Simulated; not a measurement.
Pa2+, 89 electrons, occupied as [Rn] 5f2 6d1. All-electron calculation, scalar-relativistic Kohn-Sham, TASK exchange with Perdew-Wang LDA correlation, spin-polarised, spherical densities, finite nucleus; open shells are filled with parallel spins first (spin-orbit coupling, left out, can overturn this in heavy ions); meta-GGA in the generalised Kohn-Sham scheme; Fermi nuclear charge, rms radius 5.6995 fm. Program: a radial shooting solver on a logarithmic mesh with Libxc functionals.

Normalised radial functions P(r) = r R(r), r in bohr:

r         5d down    6s up    6p up
0.002595   0.0003   0.1082   0.0094
0.003021   0.0005   0.1149   0.0119
0.003545   0.0007   0.1211   0.0153
0.004128   0.0010   0.1256   0.0193
0.004805   0.0015   0.1282   0.0243
0.005639   0.0023   0.1282   0.0309
0.006564   0.0035   0.1247   0.0385
0.007642   0.0051   0.1168   0.0477
0.008968   0.0077   0.1030   0.0592
0.01044    0.0114   0.0838   0.0720
0.01225    0.0169   0.0565   0.0873
0.01426    0.0246   0.0238   0.1034
0.0166     0.0353  -0.0149   0.1201
0.01949    0.0512  -0.0603   0.1372
0.02268    0.0719  -0.1047   0.1512
0.02662    0.1013  -0.1478   0.1608
0.03099    0.1377  -0.1788   0.1619
0.03608    0.1834  -0.1930   0.1515
0.04234    0.2414  -0.1819   0.1247
0.04929    0.3038  -0.1413   0.0820
0.05738    0.3686  -0.0704   0.0228
0.06733    0.4303   0.0301  -0.0526
0.07839    0.4698   0.1346  -0.1271
0.09199    0.4738   0.2277  -0.1923
0.1071     0.4244   0.2708  -0.2231
0.1247     0.3103   0.2449  -0.2069
0.1463     0.1184   0.1334  -0.1300
0.1703    -0.1157  -0.0348  -0.0076
0.1983    -0.3635  -0.2175   0.1364
0.2327    -0.5798  -0.3542   0.2648
0.2709    -0.6793  -0.3670   0.3154
0.3179    -0.6192  -0.2261   0.2576
0.3701    -0.3906   0.0249   0.0974
0.4308    -0.0260   0.3056  -0.1237
0.5056     0.4268   0.5140  -0.3445
0.5886     0.8274   0.5353  -0.4620
0.6907     1.1206   0.3366  -0.4272
0.8041     1.2242  -0.0153  -0.2358
0.9361     1.1566  -0.4188   0.0636
1.098      0.9524  -0.7703   0.4084
1.279      0.7044  -0.9522   0.6805
1.489      0.4667  -0.9631   0.8400
1.747      0.2677  -0.8254   0.8650
2.034      0.1387  -0.6199   0.7723
2.387      0.0602  -0.3985   0.6004
2.779      0.0238  -0.2281   0.4174
3.235      0.0081  -0.1117   0.2540
3.796      0.0020  -0.0428   0.1276
4.419      0.0004  -0.0137   0.0557
5.144      0.0001  -0.0035   0.0203
6.037      0.0000  -0.0006   0.0056
7.028      0.0000  -0.0001   0.0013
8.248      0.0000  0.0000   0.0002
9.601      0.0000  0.0000   0.0000

5d down: eigenvalue -107.72 eV, 2 radial nodes at r = 0.158, 0.435 bohr, <r> = 0.907 bohr, 90 % of the charge inside 1.33 bohr. 6s up: eigenvalue -61.633 eV, 5 radial nodes at r = 0.0157, 0.0644, 0.165, 0.365, 0.799 bohr, <r> = 1.52 bohr, 90 % of the charge inside 2.17 bohr. 6p up: eigenvalue -37.288 eV, 4 radial nodes at r = 0.0604, 0.172, 0.397, 0.909 bohr, <r> = 1.85 bohr, 90 % of the charge inside 2.66 bohr.

Empty levels of this run are not shown, since the potential may be unsettled where no density lies.

Time and hardware: the calculation behind this took 0.43 s (wall time) on one thread (processor not recorded).
